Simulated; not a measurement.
The structure below was handed to an optimiser as a first guess. GeH3, start shape: T-shaped.

```xyz
4

Ge    -0.3723     0.0000     0.0000
H     -0.3723     0.0000     1.4890
H     -0.3723     0.0000    -1.4890
H      1.1168     0.0000     0.0000
```
Charge 0, spin multiplicity 2.

Level of theory: frozen-core CCSD(T)/def2-TZVP, unrestricted.

After 6 energy evaluations the energy has fallen by 133.4 kJ/mol and the intended bonds are there, in a shape that is trigonal planar. The end point (D3h): first-order saddle, 683i cm⁻¹. The lowest imaginary mode moves mainly H2, H3, H4.
Displaced along the imaginary mode, the structure relaxes by a further 20.48 kJ/mol and now the bonds are those of the previous point, in a shape that is pyramidal, angles summing to 334° (now against before: sorted bond angles differing by up to 9°). The end point (C3v): minimum.

Final distances Ge1–H2 1.536 Å, Ge1–H3 1.536 Å, Ge1–H4 1.536 Å; angles at Ge1 111, 111, 111°.

At the end point <S²> of the reference = 0.75. Bonds are judged by distance (1.2 times the sum of covalent radii, 1.32 for bridging hydrogen, 1.5 where pieces are held stiffly; atoms across a flat four-ring of two O, N, S or halogen bridges, and doubly bridged s-block atoms, are not joined).

The first relaxation and Hessian took about 7 core-minutes (a rough figure).
